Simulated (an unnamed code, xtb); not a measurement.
# Two structures of AlGaH5P

Structure I is `[AlH2][PH][GaH2]`, a singlet and structure II is a singlet given by its coordinates. Both are isolated molecules in the gas phase, relaxed with B3LYP-D3(BJ)/def2-SVP; the shapes shown needn't be the lowest conformers.

I (Å):

```yaml
atoms:
  - { symbol: Al, position_ang: [0.4084, -1.2145, 2.3586] }
  - { symbol: Ga, position_ang: [2.4657, -0.0257, -0.3201] }
  - { symbol: P, position_ang: [1.8979, 0.4657, 1.8528] }
  - { symbol: H, position_ang: [-0.8851, -1.3450, 1.4562] }
  - { symbol: H, position_ang: [0.6462, -2.1125, 3.6411] }
  - { symbol: H, position_ang: [3.0619, 0.0446, 2.5578] }
  - { symbol: H, position_ang: [1.3064, -0.0720, -1.3769] }
  - { symbol: H, position_ang: [3.9832, -0.1794, -0.6909] }
```

II (Å):

```yaml
atoms:
  - { symbol: Al, position_ang: [0.4757, 0.7327, -0.8090] }
  - { symbol: Ga, position_ang: [-1.1358, -1.0634, 0.4462] }
  - { symbol: P, position_ang: [1.8382, -0.6199, 0.6021] }
  - { symbol: H, position_ang: [-0.4182, -0.5734, -1.3970] }
  - { symbol: H, position_ang: [2.8554, -1.0142, -0.3102] }
  - { symbol: H, position_ang: [-0.7349, 0.9313, 0.3513] }
  - { symbol: H, position_ang: [2.5620, 0.3804, 1.3079] }
  - { symbol: H, position_ang: [0.8566, 1.9293, -1.7698] }
```

Close contacts (Å): Al1–Ga2 2.72, Al1–P3 2.38, Al1–H4 1.69, Al1–H6 1.69, Al1–H8 1.58, Ga2–H4 2.04, Ga2–H6 2.04, P3–H5 1.42, P3–H7 1.42.

Question: Estimate E(II) − E(I) at the level CCSD(T)/def2-TZVP.

Answer: Too close to call at this level: CCSD(T)/def2-TZVP gives E(II) − E(I) = +7.46 kJ/mol.

How the difference moves with the method:

```
                level               geometry  E(II) − E(I) (kJ/mol)  departure from the last row (kJ/mol)  job, with rough time for the two
B3LYP-D3(BJ)/def2-SVP  B3LYP-D3(BJ)/def2-SVP                  −22.06                                −29.52                optimisation, 25 s
         HF/def2-TZVP  B3LYP-D3(BJ)/def2-SVP                  +25.77                                +18.31           part of the CCSD(T) run
        MP2/def2-TZVP  B3LYP-D3(BJ)/def2-SVP                  +20.06                                +12.60           part of the CCSD(T) run
    CCSD(T)/def2-TZVP  B3LYP-D3(BJ)/def2-SVP                   +7.46                                                      single point, 21 s
```

B3LYP-D3(BJ)/def2-SVP puts the two in the other order. The largest departure from CCSD(T)/def2-TZVP is that of B3LYP-D3(BJ)/def2-SVP, 29.52 kJ/mol. Levels run at GFN2-xTB geometries aren't shown.

With harmonic frequencies from B3LYP-D3(BJ)/def2-SVP (ideal gas, rigid rotor, one conformer each, 298.15 K, 1 atm): the zero-point term adds +3.23 kJ/mol; ΔH is +9.97 and ΔG +10.76 kJ/mol.

The correlated steps freeze 19 core orbitals; the filled d shell of Ga is correlated, in a basis made for valence electrons. Mirror images aren't counted in ΔG. Programs: unnamed code; the last row on 2 threads of Intel(R) Xeon(R) 6975P-C (Granite Rapids) on a shared host.
